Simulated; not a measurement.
`C[SiH](C)[GeH3]` + `C=[N][SnH3]` → `C=[N][SnH2][CH3]` + `C[SiH2][GeH3]`  (formal exchange of groups at a C–Si bond)

Gas-phase electronic energies from the program, PBE0-D4/def2-TZVP geometries. CCSD(T)/CBS adds triple-zeta CCSD(T) − MP2 to the extrapolated MP2 energy (def2 sets, frozen cores). Elements past krypton have def2 core potentials. For Ge, Sn outer-core shells are correlated without core-valence functions, which leaves a few kJ/mol of doubt a bond. Scalar relativity is left out up to krypton. Each species was taken in one conformer, which may not be the lowest.

```
           species  CCSD(T)/CBS(def2) energy (Eh)
 `C[SiH](C)[GeH3]`                    -2447.33462
     `C=[N][SnH3]`                     -309.73027
`C=[N][SnH2][CH3]`                     -349.00461
   `C[SiH2][GeH3]`                    -2408.05773
```

Q: Work out ΔE.

A: ΔE = (-349.00461) + (-2408.05773) − (-2447.33462) − (-309.73027) = 0.00255 Eh = +0.07 eV.

Largest T1 diagnostic among the species: 0.014.

Wall-clock times of runs on species here: PBE0-D4/def2-TZVP vibrational analysis (2 runs), 82 s to 1.8 min each. They ran on 2 to 4 threads of Arm Neoverse V1 or Arm Neoverse V2. Shared hosts; development build.
